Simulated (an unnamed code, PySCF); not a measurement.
C4H5, SMILES C([C]=C)=C, multiplicity 2. Atoms are numbered in the order given.

```xyz
9

C     -0.1713    -1.8939     0.0000
C      0.1556    -0.6284     0.0000
C      0.4979     0.6830     0.0000
C     -0.3925     1.7624     0.0000
H     -0.3168    -2.4556     0.9344
H     -0.3168    -2.4556    -0.9344
H      1.5757     0.9044     0.0000
H     -1.4730     1.6015     0.0000
H     -0.0181     2.7877     0.0000
```
Charge 0, spin multiplicity 2.

Coordinates come from a r2SCAN-D4/def2-SVP optimisation. The isomer is the one that the SMILES or the coordinates give; other isomers of the formula were not compared. Other conformers were not sampled.

Two levels are set side by side: PBE-D3(BJ)/def2-SVP (unnamed code) and r2SCAN-D4/def2-SVP (unnamed code). Each level has its own optimised geometry; the coordinates shown are those of the second. Frequencies come from the Hessian of PySCF at each geometry. Differences are taken from unrounded values.

| quantity | r2SCAN-D4 | PBE-D3(BJ) | PBE-D3(BJ) minus r2SCAN-D4 |
|---|---|---|---|
| mean bond length (Å) | 1.193 | 1.200 | 0.006 |
| bond C1–C2 (Å) | 1.307 | 1.312 | 0.005 |
| bond C2–C3 (Å) | 1.355 | 1.361 | 0.006 |
| bond C3–C4 (Å) | 1.399 | 1.402 | 0.002 |
| bond C1–H5 (Å) | 1.100 | 1.108 | 0.008 |
| bond C1–H6 (Å) | 1.100 | 1.108 | 0.008 |
| bond C3–H7 (Å) | 1.100 | 1.108 | 0.007 |
| bond C4–H8 (Å) | 1.092 | 1.100 | 0.007 |
| bond C4–H9 (Å) | 1.092 | 1.099 | 0.007 |
| highest harmonic wavenumber (cm⁻¹) | 3279 | 3206 | -73 |
| mean harmonic wavenumber (cm⁻¹) | 1457 | 1422 | -35 |
| zero-point energy (kcal/mol) | 43.75 | 42.69 | -1.05 |
